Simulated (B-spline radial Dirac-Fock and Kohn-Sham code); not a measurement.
## Form factor and incoherent scattering function of Tb³⁺

System: terbium as Tb³⁺ in the configuration [Xe] 4f8, inside a Watson sphere of charge -3 and radius 2.7 Å (a model of the Madelung potential; inside it an electron's potential energy is raised by 16.0 eV).

Level of theory: configuration-average Dirac-Fock orbitals; a radial B-spline solver. f₀ is the Fourier transform of the spherical electron density, S the Waller-Hartree incoherent function, and s = sin θ/λ. The electron scattering factor follows from the Mott-Bethe formula f_e = 0.023934 Å⁻¹·(Z − f₀)/s².

```
s (Å⁻¹)      f₀       S  f_e (Å)
      0  62.000   0.000        –
   0.05  61.372   0.669   34.729
    0.1  59.593   2.439   12.941
   0.15  56.935   4.788    8.579
    0.2  53.751   7.265    6.731
   0.25  50.377   9.656    5.600
    0.3  47.065  11.917    4.770
   0.35  43.964  14.045    4.110
    0.4  41.133  16.025    3.570
   0.45  38.574  17.842    3.123
    0.5  36.259  19.499    2.752
    0.6  32.216  22.431    2.180
    0.7  28.783  25.031    1.769
    0.8  25.854  27.421    1.464
    0.9  23.389  29.644    1.230
      1  21.353  31.722    1.045
    1.1  19.696  33.668    0.896
    1.2  18.349  35.482    0.775
    1.4  16.297  38.683    0.595
    1.6  14.698  41.302    0.470
    1.8  13.264  43.418    0.382
      2  11.892  45.158    0.318
    2.5   8.867  48.498    0.215
      3   6.792  50.975    0.155
    3.5   5.601  52.899    0.116
      4   4.912  54.425    0.090
      5   3.980  56.652    0.058
      6   3.147  58.127    0.041
```

f₀ starts at the number of electrons, 62, and has fallen to half at s ≈ 0.64 Å⁻¹. The sum of ⟨r²⟩ over the electrons is 34.56 bohr². For an ion f_e diverges as s goes to zero, because of the net charge.

Values without a named source are computed, but for edge energies of neutral atoms, which are taken from tables.
